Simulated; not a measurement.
The numbers below are computed, except where a source is named.
The nuclear charge of neutral moscovium is varied continuously with 115 electrons held in [Rn] 5f14 6d10 7s2 7p3 (a fixed model configuration). Code: a radial shooting solver on a logarithmic mesh with Libxc functionals. Model: scalar-relativistic Kohn-Sham, BLYP, spin-polarised, spherical densities, finite nucleus; open shells are filled with parallel spins first (spin-orbit coupling, left out, can overturn this in heavy ions); Fermi nuclear charge, rms radius 6.1 fm (estimated from 0.836 A^(1/3) + 0.57 fm). By the Hellmann-Feynman theorem dE/dZ = E(electron-nucleus)/Z, the electronic potential at the nucleus (averaged over a nucleus of fixed radius). The scalar-relativistic energy here is not variational (the density holds large components alone), so the two differ by a part that grows with Z.

| Z | E (hartree) | E(electron-nucleus)/Z (hartree) | HOMO | e(HOMO) (eV) | <r> HOMO (bohr) |
|---|---|---|---|---|---|
| 114.75 | -50127.2056 | -1176.11 | 7p | -2.834 | 3.419 |
| 115 | -50428.3198 | -1181.71 | 7p | -4.528 | 3.254 |
| 115.25 | -50730.8997 | -1187.34 | 7p | -6.356 | 3.119 |
| 115.5 | -51034.9539 | -1193.01 | 7p | -8.300 | 3.005 |
| 115.75 | -51340.4915 | -1198.70 | 7p | -10.350 | 2.907 |
| 116 | -51647.5215 | -1204.44 | 7p | -12.496 | 2.820 |

The central difference of E at Z = 115 is -1207.388 hartree, to compare with the third column; the second derivative is -23.5 hartree.

Run times: 6 timed runs behind this needed 0.49 to 0.5 s of wall time each (median 0.49 s), on one thread (processor not recorded).
